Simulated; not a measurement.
Consider the redistribution: `B[Se]C=O` + `C[SiH2][GeH3]` → `B[Se][SiH2]C` + `O=[CH][GeH3]`.

Isolated molecules relaxed with PBE0-D4/def2-TZVP; ΔE leaves out vibrations. CBS: MP2 limit from def2 TZ/QZ plus the TZ coupled-cluster correction, frozen cores. Functionals use def2-TZVPP. B3LYP here is the variant with VWN-RPA as its local correlation; programs differ in this. For Ge, Se outer-core shells are correlated without core-valence functions, which leaves a few kJ/mol of doubt a bond. Scalar relativity is left out up to krypton. One conformer a species, not always the lowest.

Is it downhill or uphill in electronic energy at CCSD(T)/CBS, and by how much? (An estimate is asked.)

Computed: Downhill: ΔE = -21.7 kJ/mol.

What do these levels give: PBE-D4, r2SCAN-D4, PBE0-D4, B3LYP-D4, ωB97M-V, r2SCAN, PBE0, B3LYP, CCSD(T)/def2-TZVPP, HF/def2-QZVPP, MP2/def2-QZVPP, MP2/CBS(def2)? (Best estimate.)

The calculation gave: PBE-D4 -2.3, r2SCAN-D4 -6.9, PBE0-D4 -10.6, B3LYP-D4 -13.3, ωB97M-V -21.8, r2SCAN -6.6, PBE0 -9.4, B3LYP -11.2, CCSD(T)/def2-TZVPP -18.5, HF/def2-QZVPP -35.1, MP2/def2-QZVPP -23.1, MP2/CBS(def2) -24.4 kJ/mol.

Largest T1 diagnostic among the species: 0.016.

From PBE to PBE0 (25 % exact exchange), in def2-TZVPP and without D4, ΔE moves by −8.4 kJ/mol. In def2-TZVPP, CCSD(T) changes the Hartree–Fock value by +16.3 kJ/mol (the triples alone add +3.6 kJ/mol) and MP2 changes it by +13.6 kJ/mol.

Wall-clock times of runs on species here (7 to 11 atoms): PBE-D4/def2-TZVPP single point (4 runs), 1.7 to 3.5 s each; r2SCAN-D4/def2-TZVPP single point (4 runs), 3.4 to 7.5 s each; MP2/def2-QZVPP single point (4 runs), 14 to 27 s each; CCSD(T)/def2-TZVPP single point (4 runs), 33 s to 2.8 min each. They ran on 2 to 4 threads of various Arm Neoverse and Intel Xeon processors. The hosts were shared, and the program was a development build.
